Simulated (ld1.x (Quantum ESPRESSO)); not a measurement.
## Scattering properties, TM potential for osmium (Os)

- Element: osmium
- Generator: ld1.x (Quantum ESPRESSO) 7.5
- Type: norm-conserving Troullier–Martins (Kleinman–Bylander form)
- Functional: PBE
- Relativity: fully relativistic
- Frozen core: [Kr] 4d10 4f14
- Valence charge: 16
- Reference configuration: 5s2 5p6 5d5 6s0 6p0 (charge +3)
- Partial waves: 5p (bound): rc 1.30 bohr; 5d (bound): rc 1.25 bohr; 5s (bound): rc 0.95 bohr
- Local potential: the s channel
- Core correction: Bessel-smoothed model core, default radius (core density twice the valence density)

Open shells are filled in proportion to 2j + 1 (rel_dist='average').

The phase is arctan(r·u′/u) with u = r·R(r), unwrapped; energies in Ry, scanned from -11 to 5 Ry. A pole is an energy at which the radial function vanishes at the test radius. The pseudo phase is shifted by a multiple of π to meet the all-electron one at the reference energy, and phase errors are pseudo minus all-electron; the curves can meet again beyond the range given. Levels narrower than the energy grid can be missing from the lists of poles.

Task: For each channel, where are the poles, and over which energies does the pseudopotential scatter like the atom?

Result:

```tsv
channel	radius (bohr)	reference energy (Ry)	poles, all-electron	poles, pseudo	unbroken range about the reference energy with phases within 0.05 rad	phase error 1 Ry above the reference energy (rad)
s	1.40	-8.96	-6.28	-6.30	below 2.4	-0.000
p1/2	1.40	-6.63	-3.12	-3.39, 2.82	below -1.5	-0.002
p3/2	1.40	-5.72	-1.12	-1.22	the whole range	-0.001
d3/2	1.40	-2.63	4.45	4.27	the whole range	-0.001
d5/2	1.40	-2.53	4.93	4.66	the whole range	-0.001
```

A Bessel basis up to 400 Ry misses an occupied level by 0.05 Ry, so cutoffs and ghosts were not judged.

Phases in the d3/2 channel:

```tsv
E (Ry)	all-electron	pseudo
-11.00	1.290	1.287
-10.52	1.278	1.276
-10.04	1.266	1.264
-9.56	1.252	1.250
-9.08	1.236	1.234
-8.60	1.218	1.216
-8.12	1.197	1.195
-7.64	1.173	1.170
-7.16	1.143	1.141
-6.68	1.107	1.105
-6.20	1.063	1.060
-5.72	1.007	1.004
-5.24	0.934	0.931
-4.76	0.836	0.834
-4.28	0.700	0.698
-3.80	0.508	0.507
-3.32	0.241	0.240
-2.84	-0.095	-0.095
-2.36	-0.442	-0.442
-1.88	-0.730	-0.731
-1.40	-0.941	-0.942
-0.92	-1.091	-1.092
-0.44	-1.198	-1.200
0.04	-1.278	-1.280
0.52	-1.339	-1.342
1.00	-1.387	-1.391
1.48	-1.426	-1.430
1.96	-1.459	-1.463
2.44	-1.486	-1.491
2.92	-1.510	-1.515
3.40	-1.532	-1.537
3.88	-1.551	-1.556
4.36	-1.568	-1.574
4.84	-1.584	-1.590
```

Timing: the calculation behind this took 2.7 s (wall time) on one thread (processor not recorded).
